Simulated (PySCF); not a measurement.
How methods differ on the excitation energy of Rn

Rn [Rn] (1S) → Rn [Xe] 4f14 5d10 6s2 6p5 7s1, s spin flipped, as a difference of total energies. All numbers are calculated (PySCF 2.14, a scalar-relativistic core potential, in aug-cc-pVTZ-PP with one added diffuse shell each of d, f type with ECP60MDF (6s5p5d3f, 67 functions)). Correlated levels: valence: 5s2 5p6 5d10 frozen. The calculations carry no spin-orbit coupling.

```csv
method,excitation energy (eV)
UHF,7.640
MP2 (valence),7.979
SCS-MP2 (valence),7.979
```

Task: How much does correlation contribute at MP2 (valence)?

Result: 7.979 − (7.640) = 0.339 eV, measured against UHF.

The upper determinant mixes two multiplicities, so it lies between the two terms.

The promoted electron is Rydberg-like, and one or two diffuse shells describe it only roughly, which tends to raise the upper state.
